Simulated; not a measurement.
C$_{2}$H$_{7}$B$_{2}$N at its PBE0-D4/def2-TZVP geometry, where that method's forces vanish. The species carries charge 0 and has multiplicity 1. The bonds changed during the relaxation, so this is another structure than the one it started from.

```xyz
12

B     0.4517   -0.6154    1.1530
C     0.3840    0.4147    0.0884
N     0.1270    1.7498    0.2406
B    -0.5884   -1.0944   -0.0785
C     0.1384   -0.2525   -1.2148
H     0.4386   -1.7604    0.5085
H     0.6152   -0.7066    2.3229
H    -0.0943    2.0913    1.1599
H    -0.3422    2.2256   -0.5114
H    -1.6369   -1.6577   -0.0455
H     0.9942   -0.6994   -1.7099
H    -0.4873    0.3051   -1.9134
```

What forces (eV/Å) does PBE-D4/def2-TZVPP give on these atoms in the Gaussian-basis code of the program? (Estimate.)

The program gave:
```
B1   0.007 -0.151  0.202
C2   0.188  0.046 -0.035
N3   0.171  0.068 -0.009
B4  -0.029 -0.104  0.062
C5  -0.053 -0.031 -0.135
H6   0.029 -0.104  0.013
H7   0.020 -0.018  0.127
H8  -0.084  0.146  0.326
H9  -0.169  0.196 -0.270
H10 -0.122 -0.066 -0.004
H11  0.170 -0.089 -0.113
H12 -0.128  0.107 -0.164
```

Wall times of runs on this molecule (12 atoms): PBE0-D4/def2-TZVPP single point, 2.4 s; PBE-D4/def2-TZVPP single point, 2.6 s; PBE0-D4/def2-TZVP relaxation, 30 s. They ran on 4 threads of Arm Neoverse V1. The hosts were shared with other jobs. The program was a development build.
